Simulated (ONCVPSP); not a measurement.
**Pseudopotential generation for neptunium (Np): ONCV, revPBE, scalar-relativistic.**

```
Element                 : Np (Z = 93)
Generator               : ONCVPSP 4.0.1
Type                    : optimised norm-conserving Vanderbilt (ONCV)
Functional              : revPBE
Relativity              : scalar-relativistic
Frozen core             : [Xe] 4f14 5d10
Valence charge          : 15
Reference configuration : 5f4 6s2 6p6 6d1 7s2
Partial waves           : 6s+7s: rc 2.65 bohr, ncon 5, nbas 9, qcut 4.8 1/bohr, 2 projectors; 6p: rc 1.70 bohr, ncon 3, nbas 6, qcut 4.9 1/bohr, 3 projectors, debl 3.8 Ha; 6d: rc 3.10 bohr, ncon 3, nbas 8, qcut 3.6 1/bohr, 1 projector; 5f: rc 1.25 bohr, ncon 4, nbas 7, qcut 8.9 1/bohr, 2 projectors, debl 1.2 Ha
Local potential         : polynomial inside 1.10 bohr (lpopt 5, dvloc0 2 Ha)
Core correction         : polynomial model core, fcfact 0.6
```

All-electron outer shells of the reference configuration (revPBE, scalar-relativistic, ld1.x):

| shell | level (eV) | outermost node (bohr) | outermost maximum (bohr) |
| --- | --- | --- | --- |
| 5d | -104.64 | 0.42 | 0.78 |
| 6s | -49.93 | 0.76 | 1.32 |
| 6p | -23.97 | 0.87 | 1.58 |
| 7s | -4.25 | 1.71 | 3.42 |
| 5f | -4.25 | 0.43 | 1.02 |
| 6d | -2.22 | 1.05 | 2.35 |

(1) Estimate the cutoffs (Ha) at which the residual kinetic energy of the hardest occupied pseudo-wave falls to 1 and 0.1 mHa per electron.

(2) Does the potential have ghost states?

(3) Which valence shell sets the plane-wave cutoff?

## Answers

(1) 112 Ha and 132 Ha.

(2) Ghosts flagged at negative energy: s at -205.8 eV, d at -8.0 eV; GHOST(+) flagged for p at 143.7 eV. A true bound ghost makes a file unfit for plane-wave use.

(3) 5f: 112 Ha for 1 mHa per electron, against 17 Ha for 6p.

Its largest configuration-test error is -5.5 meV (5f4 6s2 6p6 6d1 7s1). 3 of 4 tests not solved or not reliable.

Timing: the ONCVPSP run behind this took 6.2 s on one thread (processor not recorded).
